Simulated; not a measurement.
`[BH2][GaH][SiH3]` + `COCCOC` → `[BH2][GaH][SiH2]C` + `COCCO`  (formal exchange of groups at the Si–H bond)

Isolated molecules relaxed with PBE0-D4/def2-TZVP; ΔE leaves out vibrations. CCSD(T)/CBS is the MP2 limit (def2-TZVPP, def2-QZVPP) plus CCSD(T) − MP2 in def2-TZVPP, frozen cores. Functionals use def2-TZVPP. B3LYP here is the variant with VWN-RPA as its local correlation; programs differ in this. For Ga outer-core shells are correlated without core-valence functions, which leaves a few kJ/mol of doubt a bond. Scalar relativity is left out up to krypton. One conformer a species, not always the lowest.

```
             level  ΔE (kcal/mol)  difference from CCSD(T)/CBS
            PBE-D4          -20.2                          1.1
         r2SCAN-D4          -20.8                          0.5
          B3LYP-D4          -19.2                          2.1
           ωB97X-V          -19.3                          2.0
           ωB97M-V          -20.6                          0.7
            B2PLYP          -20.0                          1.3
               PBE          -20.3                          1.0
              PBE0          -20.9                          0.4
     HF/def2-TZVPP          -18.0                          3.3
    MP2/def2-TZVPP          -21.9                         -0.6
SCS-MP2/def2-TZVPP          -20.3                          1.0
   CCSD/def2-TZVPP          -20.1                          1.2
CCSD(T)/def2-TZVPP          -20.2                          1.1
     HF/def2-QZVPP          -18.0                          3.3
      HF/CBS(def2)          -18.0                          3.3
    CCSD/CBS(def2)          -21.2                          0.1
       CCSD(T)/CBS          -21.3                            0
```

Largest T1 diagnostic among the species: 0.014.

In def2-TZVPP, CCSD(T) changes the Hartree–Fock value by −2.2 kcal/mol (the triples alone add −0.1 kcal/mol) and MP2 changes it by −3.9 kcal/mol.

CCSD(T)/CBS has its own doubt, a few kJ/mol and more with outer-core shells, so smaller differences from it don't rank the levels.

Wall times of runs on species here (9 to 16 atoms): PBE0-D4/def2-TZVPP single point (4 runs), 2.2 to 4.1 s each on 2 to 4 threads, plus one NVIDIA H100 GPU for one of the runs; PBE0-D4/def2-TZVP vibrational analysis (3 runs), 1.7 to 2.3 min each on 2 to 4 threads, plus one NVIDIA H100 GPU for one of the runs. They ran on various AMD EPYC, Arm Neoverse and Intel Xeon processors. The hosts and some GPUs were shared, so the times are rough. The program was a development build.
